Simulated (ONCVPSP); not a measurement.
## Building the ONCV potential for nickel (PBE, scalar-relativistic).

The input file (ONCVPSP 4.0.1):

```
# ATOM AND REFERENCE CONFIGURATION
# atsym  z   nc   nv     iexc    psfile
  Ni 28.00    5    2        4      upf
#
#   n    l    f
    1    0    2.00
    2    0    2.00
    2    1    6.00
    3    0    2.00
    3    1    6.00
    3    2    8.00
    4    0    2.00
#
# PSEUDOPOTENTIAL AND OPTIMIZATION
# lmax
    2
#
#   l,   rc,      ep,       ncon, nbas, qcut
    0    1.70    0.00    5    8    4.80
    1    1.70    0.05    5   10    4.30
    2    1.70    0.00    4    8   11.30
#
# LOCAL POTENTIAL
# lloc, lpopt,  rc(5),   dvloc0
    4    5    1.60    0.00
#
# VANDERBILT-KLEINMAN-BYLANDER PROJECTORs
# l, nproj, debl
    0    2    1.60
    1    2    0.30
    2    2    0.60
#
# MODEL CORE CHARGE
# icmod, fcfact, rcfact
    3    3.75    1.45
#
# LOG DERIVATIVE ANALYSIS
# epsh1, epsh2, depsh
   -2.00    5.00    0.02
#
# OUTPUT GRID
# rlmax, drl
    6.00    0.01
#
# TEST CONFIGURATIONS
# ncnf
    4
# nvcnf
#   n    l    f
    2
    3    2    8.00
    4    0    1.00
#
    2
    3    2    8.00
    4    0    0.00
#
    2
    3    2    7.00
    4    0    0.00
#
    2
    3    2    9.00
    4    0    1.00
#
```

Command:

```bash
oncvpsp.x < Ni.dat > Ni.out
```

The program printed (shortened: citation, most of the input echo, consistency checks and plot data are left out):

```
ONCVPSP  (Optimized Norm-Conservinng Vanderbilt PSeudopotential)
scalar-relativistic version 4.0.1

#   n    l    f        energy (Ha)
    1    0    2.00    -3.0179302E+02
    2    0    2.00    -3.6081658E+01
    2    1    6.00    -3.1041524E+01
    3    0    2.00    -4.0813551E+00
    3    1    6.00    -2.6234603E+00
    3    2    8.00    -3.2611809E-01
    4    0    2.00    -2.0737762E-01

Reference configufation results
  iterations    31
  all-electron total energy (Ha)   -1.52053716D+03

Begin loop to  construct optimized pseudo wave functions
and semi-local pseudopoentials for all angular momenta

   Wellstate for l =  0  n =  5
     eigenvalue =   1.3926
     asymptotic potential =   1.8926
     half-point radius =  3.1589

Calculating optimized projector #   1

 for l=   0

    Fraction of norm inside rc  0.139025
    Optimizing pswf for qcut=   4.81 a_B^-1,  ecut=  11.57 Ha
    Residual kinetic energy error=  1.06D-03 Ha
 ERROR pspot:  first pseudo wave function has node,          program will stop
 ERROR pspot: try changing psp parameters for this l
```

The run stopped because the optimised pseudo-wave of the first projector has a node, so the radial equation cannot be inverted for a potential.

The run took about 0.2 s on one core of a shared server CPU.
